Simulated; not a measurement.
All-electron atom: Fr32+ in [Kr] 4d10 4f9.

Method: scalar-relativistic Kohn-Sham, SOGGA, spin-polarised, spherical densities, finite nucleus; open shells are filled with parallel spins first (spin-orbit coupling, left out, can overturn this in heavy ions); Fermi nuclear charge, rms radius 5.6951 fm; computed with a radial shooting solver on a logarithmic mesh with Libxc functionals.

Energy parts (eV):
| part | energy |
|---|---|
| total | -645642.47 |
| kinetic | 744484.02 |
| electron-nucleus | -1561907.08 |
| Hartree | 182094.86 |
| exchange-correlation | -10314.26 |

Orbitals (lengths in bohr, moments of r in powers of bohr; r(90%) holds 90 % of the orbital's charge):
\begin{tabular}{lrrr}
orbital & occ. & eigenvalue (eV) & r(90%) \\ \hline
1s up & 1 & -102358.2 & 0.0273 \\
1s down & 1 & -102358.2 & 0.0273 \\
2s up & 1 & -19604.30 & 0.0970 \\
2s down & 1 & -19604.00 & 0.0970 \\
2p up & 3 & -16748.84 & 0.0934 \\
2p down & 3 & -16748.59 & 0.0934 \\
3s up & 1 & -5631.734 & 0.235 \\
3s down & 1 & -5625.369 & 0.235 \\
3p up & 3 & -4825.508 & 0.244 \\
3p down & 3 & -4818.910 & 0.244 \\
3d up & 5 & -4066.036 & 0.229 \\
3d down & 5 & -4060.920 & 0.228 \\
4s up & 1 & -2105.021 & 0.486 \\
4s down & 1 & -2095.780 & 0.487 \\
4p up & 3 & -1831.164 & 0.519 \\
4p down & 3 & -1822.465 & 0.520 \\
4d up & 5 & -1539.069 & 0.542 \\
4d down & 5 & -1530.464 & 0.543 \\
4f up & 7 & -1232.043 & 0.538 \\
4f down & 2 & -1222.304 & 0.540 \\
\end{tabular}

The highest occupied level is 4f down at -1222.3 eV. The electron density at the nucleus is 4.446e+06 e/bohr^3 (large components only).

The run behind this took 0.2 s of wall time on one thread (processor not recorded).
